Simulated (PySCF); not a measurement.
**`C[C@]1(CF)C[C@@]1(F)Br`, C$_{5}$H$_{7}$BrF$_{2}$**

Molfile (atoms numbered from 1):
```
C5H7BrF2
     RDKit          3D

 15 15  0  0  0  0  0  0  0  0999 V2000
    1.2036   -1.0070    0.2427 C   0  0  0  0  0  0  0  0  0  0  0  0
    0.0268   -0.0920   -0.0176 C   0  0  2  0  0  0  0  0  0  0  0  0
   -1.2565   -0.8304   -0.3337 C   0  0  0  0  0  0  0  0  0  0  0  0
   -1.1036   -1.5451   -1.4954 F   0  0  0  0  0  0  0  0  0  0  0  0
    0.2706    1.2358   -0.7097 C   0  0  0  0  0  0  0  0  0  0  0  0
   -0.0465    1.1950    0.7459 C   0  0  2  0  0  0  0  0  0  0  0  0
    0.9393    1.4743    1.6278 F   0  0  0  0  0  0  0  0  0  0  0  0
   -1.7157    1.8976    1.4183 Br  0  0  0  0  0  0  0  0  0  0  0  0
    1.3713   -1.6357   -0.6295 H   0  0  0  0  0  0  0  0  0  0  0  0
    1.0010   -1.6472    1.0998 H   0  0  0  0  0  0  0  0  0  0  0  0
    2.1050   -0.4343    0.4437 H   0  0  0  0  0  0  0  0  0  0  0  0
   -1.5018   -1.5540    0.4518 H   0  0  0  0  0  0  0  0  0  0  0  0
   -2.0990   -0.1502   -0.4921 H   0  0  0  0  0  0  0  0  0  0  0  0
   -0.4821    1.6125   -1.3858 H   0  0  0  0  0  0  0  0  0  0  0  0
    1.2831    1.4887   -0.9881 H   0  0  0  0  0  0  0  0  0  0  0  0
  2  1  1  1
  2  3  1  0
  3  4  1  0
  2  5  1  0
  5  6  1  0
  6  7  1  1
  6  8  1  0
  6  2  1  0
  1  9  1  0
  1 10  1  0
  1 11  1  0
  3 12  1  0
  3 13  1  0
  5 14  1  0
  5 15  1  0
M  END
```

Theory: TDDFT BHandHLYP/def2-SVPD circular dichroism and optical rotation, one conformer, gas phase (PySCF 2.14.0). Geometry: GFN2-xTB.

The molecule is flexible and this is one conformer; a measurement averages over conformers. The calculation is non-relativistic, which matters for the atoms heavier than Zn. States above about 9.2 eV (minus the energy of the highest occupied orbital) lie near or above the ionisation threshold and depend on the basis.

Question: Draw the ECD and absorption spectra from the lowest 12 states, each a Gaussian of half-width 0.2 eV at 1/e height.

Answer: 
| E (eV) | λ (nm) | Δε (L mol⁻¹ cm⁻¹) | ε (L mol⁻¹ cm⁻¹) |
| --- | --- | --- | --- |
| 5.52 | 224 | 0.00 | 0.136 |
| 5.62 | 220 | +0.02 | 1.29 |
| 5.72 | 217 | +0.09 | 7.43 |
| 5.82 | 213 | +0.31 | 25.9 |
| 5.92 | 209 | +0.67 | 54.9 |
| 6.02 | 206 | +0.86 | 70.5 |
| 6.12 | 202 | +0.67 | 56.1 |
| 6.22 | 199 | +0.37 | 36.4 |
| 6.32 | 196 | +0.34 | 59.7 |
| 6.42 | 193 | +0.78 | 160 |
| 6.52 | 190 | +1.41 | 292 |
| 6.62 | 187 | +1.57 | 326 |
| 6.72 | 184 | +1.06 | 220 |
| 6.82 | 182 | +0.44 | 90.4 |
| 6.92 | 179 | +0.11 | 22.5 |
| 7.02 | 177 | +0.02 | 3.4 |
| 7.12 | 174 | 0.00 | 0.348 |
| 7.22 | 172 | 0.00 | 1.05 |
| 7.32 | 169 | 0.00 | 17.6 |
| 7.42 | 167 | -0.05 | 183 |
| 7.52 | 165 | -0.29 | 1170 |
| 7.62 | 163 | -0.94 | 4550 |
| 7.72 | 161 | -1.17 | 10900 |
| 7.82 | 158 | +2.27 | 16400 |
| 7.92 | 156 | +11.60 | 15800 |
| 8.02 | 155 | +21.30 | 10200 |
| 8.12 | 153 | +24.78 | 4960 |
| 8.22 | 151 | +30.87 | 3100 |
| 8.32 | 149 | +51.94 | 4360 |
| 8.42 | 147 | +70.72 | 6570 |
| 8.52 | 145 | +54.60 | 7120 |
| 8.62 | 144 | +5.97 | 6080 |
| 8.72 | 142 | -49.10 | 5580 |
| 8.82 | 141 | -89.19 | 6420 |
| 8.92 | 139 | -86.14 | 7260 |
| 9.02 | 137 | -39.71 | 6880 |

Δε uses R in velocity form, ε uses f in length form. Only the states computed contribute, so the short-wavelength end is incomplete.

Time and hardware: the PySCF run behind this (15 atoms in its input) took 3.3 min of wall time on one thread of Arm Neoverse N1, with a peak memory of 1.1 GiB. The host was shared with other jobs, which can slow a run.
